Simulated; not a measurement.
Reactions of `CCBS`.

Isolated molecules relaxed with PBE0-D4/def2-TZVP; ΔE leaves out vibrations. CCSD(T)/CBS adds triple-zeta CCSD(T) − MP2 to the extrapolated MP2 energy (def2 sets, frozen cores). This one scheme is used for every species. Functionals use def2-TZVPP. Elements past krypton have def2 core potentials. For Ge, I, Se outer-core shells are correlated without core-valence functions, which leaves a few kJ/mol of doubt a bond. Scalar relativity is left out up to krypton. Each species was taken in one conformer, which may not be the lowest.

```json
{"reaction": "`CCBS` + `C#CC` → `C#CCBCC` + H₂S", "PBE0-D4 (eV)": "0.96", "r2SCAN-D4 (eV)": "0.97", "CCSD(T)/CBS(def2) (eV)": "0.94"}
{"reaction": "`CCBS` + `[OH][GeH2][SeH]` → `C[O][GeH2][SeH]` + `CBS`", "PBE0-D4 (eV)": "0.43", "r2SCAN-D4 (eV)": "0.41", "CCSD(T)/CBS(def2) (eV)": "0.45"}
{"reaction": "`CCBS` + `BOC` → `BOCBS` + ethane", "PBE0-D4 (eV)": "-0.06", "r2SCAN-D4 (eV)": "-0.07", "CCSD(T)/CBS(def2) (eV)": "-0.04"}
{"reaction": "`CCBS` + `CCSS` → `CCSSCC` + `BS`", "PBE0-D4 (eV)": "0.31", "r2SCAN-D4 (eV)": "0.31", "CCSD(T)/CBS(def2) (eV)": "0.29"}
{"reaction": "`CCBS` + silanol → `CCBO[SiH3]` + H₂S", "PBE0-D4 (eV)": "-0.40", "r2SCAN-D4 (eV)": "-0.42", "CCSD(T)/CBS(def2) (eV)": "-0.46"}
{"reaction": "`CCBS` + `OBF` → `CCOBF` + `BS`", "PBE0-D4 (eV)": "0.83", "r2SCAN-D4 (eV)": "0.81", "CCSD(T)/CBS(def2) (eV)": "0.82"}
{"reaction": "`CCBS` + `CCCS` → `CCC(C)S` + `CBS`", "PBE0-D4 (eV)": "-0.16", "r2SCAN-D4 (eV)": "-0.19", "CCSD(T)/CBS(def2) (eV)": "-0.19"}
{"reaction": "`CCBS` + `C[SiH3]` → `C[SiH2]BS` + ethane", "PBE0-D4 (eV)": "0.06", "r2SCAN-D4 (eV)": "0.08", "CCSD(T)/CBS(def2) (eV)": "0.10"}
{"reaction": "`CCBS` + `[CH3][Al]([Cl])[I]` → `[CH3][Al]([Cl])[BH]S` + `CCI`", "PBE0-D4 (eV)": "2.20", "r2SCAN-D4 (eV)": "2.24", "CCSD(T)/CBS(def2) (eV)": "2.18"}
{"reaction": "`CCBS` + `[CH3][AlH2]` → `CC[BH][AlH][CH3]` + H₂S", "PBE0-D4 (eV)": "1.40", "r2SCAN-D4 (eV)": "1.45", "CCSD(T)/CBS(def2) (eV)": "1.39"}
```

Largest T1 diagnostic: 0.015, for `BOCBS`.

Wall times of runs on species here (3 to 16 atoms): PBE0-D4/def2-TZVPP single point (26 runs), 0.25 to 16 s each on 2 to 4 threads, plus one NVIDIA H100 GPU for one of the runs; PBE0-D4/def2-TZVP vibrational analysis (21 runs), 2.9 s to 4.3 min each on 2 to 4 threads, plus one NVIDIA H100 GPU for one of the runs. They ran on various AMD EPYC, Arm Neoverse and Intel Xeon processors (where recorded). Some hosts and some GPUs were shared with other jobs. The program was a development build.
